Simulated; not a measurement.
`C[BH-](C)[SeH2+]`. Charge 0, multiplicity 1.

```xyz
13

C     0.539    0.255    1.514
B    -0.492    0.025    0.317
C    -0.408    0.997   -0.942
Se    0.109   -2.042   -0.439
H     0.525   -0.520    2.286
H     1.575    0.389    1.184
H     0.255    1.189    2.015
H    -1.607   -0.325    0.648
H     0.610    1.126   -1.327
H    -1.053    0.713   -1.779
H    -0.743    1.991   -0.620
H    -0.657   -2.075   -1.693
H     1.348   -1.722   -1.165
```

Task: What are the harmonic wavenumbers in cm⁻¹ at PBE0-D4/def2-TZVP (finite differences of forces, unscaled)? (An estimate is asked.)

Result: the program gave: 118, 146, 180, 204, 216, 270, 302, 454, 469, 754, 761, 776, 860, 989, 1015, 1045, 1058, 1172, 1324, 1326, 1457, 1459, 1468, 1476, 2426, 2448, 2473, 3016, 3019, 3077, 3081, 3097, 3098.

Task: Is this a minimum?

Result: Yes, all 33 modes are real.

Task: Give the ideal-gas thermochemistry at 298.15 K and 1 bar (rigid rotor, harmonic oscillator; point group C1, symmetry number 1).

Result: Zero-point energy 269.4 kJ/mol; H(298) − E = 292.3 kJ/mol; entropy 356.9 J/(mol·K), of which translation 168.9, rotation 111.9, vibration 76.1; G(298) − E = 185.9 kJ/mol.

Task: And at 400, 500, 600, 800 and 1000 K?

Result: 
```json
{"T (K)": "400", "H − E (kJ/mol)": "305.6", "S (J/mol/K)": "395.1", "G − E (kJ/mol)": "147.6"}
{"T (K)": "500", "H − E (kJ/mol)": "320.9", "S (J/mol/K)": "429.1", "G − E (kJ/mol)": "106.3"}
{"T (K)": "600", "H − E (kJ/mol)": "338.0", "S (J/mol/K)": "460.3", "G − E (kJ/mol)": "61.8"}
{"T (K)": "800", "H − E (kJ/mol)": "376.9", "S (J/mol/K)": "516.1", "G − E (kJ/mol)": "-35.9"}
{"T (K)": "1000", "H − E (kJ/mol)": "420.7", "S (J/mol/K)": "564.8", "G − E (kJ/mol)": "-144.1"}
```

Wall times of runs on this molecule (13 atoms): PBE0-D4/def2-TZVP relaxation, 32 s; PBE0-D4/def2-TZVP vibrational analysis, 3.4 min. They ran on 4 threads of Arm Neoverse V1. The hosts were shared, so the times are rough. The program was a development build.
